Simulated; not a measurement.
Results of a calculation; reference values are marked as such.
All-electron atom: Db0.3+ in [Rn] 5f14 6d3 7s(up 1, down 0.7) (fractional occupations, a model configuration).

Level of theory: scalar-relativistic Kohn-Sham, PBE, spin-polarised, spherical densities, point nucleus; open shells are filled with parallel spins first (spin-orbit coupling, left out, can overturn this in heavy ions) (a radial shooting solver on a logarithmic mesh with Libxc functionals).

Energy parts (hartree):
total: -39519.5940
kinetic: 50229.0415
electron-nucleus: -103492.6710
Hartree: 14348.3241
exchange-correlation: -604.2886

Orbitals (lengths in bohr, moments of r in powers of bohr; <r^-3> diverges for s and p1/2):
orbital  occ.  eigenvalue (hartree)  <r^-3>   <1/r>       <r^4>
1s down     1             -5967.310       -   162.0   9.180e-08
1s up       1             -5967.310       -   162.0   9.180e-08
2s up       1             -1177.774       -   38.15  0.00001169
2s down     1             -1177.772       -   38.15  0.00001169
2p up       3             -918.7554   85550   28.72  0.00001276
2p down     3             -918.7538   85550   28.72  0.00001276
3s up       1             -309.5090       -   13.77   0.0004134
3s down     1             -309.5086       -   13.77   0.0004134
3p up       3             -239.7740   21900   11.20   0.0005657
3p down     3             -239.7736   21900   11.20   0.0005657
3d up       5             -192.3542    2102   10.19   0.0004479
3d down     5             -192.3532    2102   10.19   0.0004479
4s up       1             -84.92547       -   6.024    0.007868
4s down     1             -84.92415       -   6.024    0.007868
4p up       3             -62.33853    6164   5.038     0.01204
4p down     3             -62.33731    6164   5.038     0.01204
4d up       5             -44.26434   552.5   4.531     0.01469
4d down     5             -44.26287   552.5   4.531     0.01469
4f up       7             -26.59037   128.8   4.186     0.01414
4f down     7             -26.58904   128.8   4.186     0.01414
5s up       1             -20.41284       -   2.815      0.1216
5s down     1             -20.40966       -   2.815      0.1216
5p up       3             -13.07275    1660   2.345      0.2153
5p down     3             -13.07020    1660   2.345      0.2152
5d up       5              -6.72407   127.2   1.982      0.3976
5d down     5              -6.72163   127.2   1.982      0.3967
6s up       1              -3.17587       -   1.210       2.709
6s down     1              -3.15666       -   1.215       2.654
6p up       3              -1.44125   262.0  0.9135       7.798
6p down     3              -1.39935   269.0  0.9228       7.516
5f up       7              -0.93222   17.92   1.461       1.866
5f down     7              -0.92176   18.09   1.468       1.770
7s up       1              -0.32521       -  0.4162       162.8
7s down   0.7              -0.26417       -  0.4021       197.2
6d up       3              -0.20056   7.525  0.5266       101.5
6d down     0              -0.13710   7.399  0.5163       138.5

The highest occupied level is 6d up at -5.457 eV. The density falls to 0.001 e/bohr^3 at r = 4.74 bohr.

The run behind this took 0.37 s of wall time on one thread (processor not recorded).
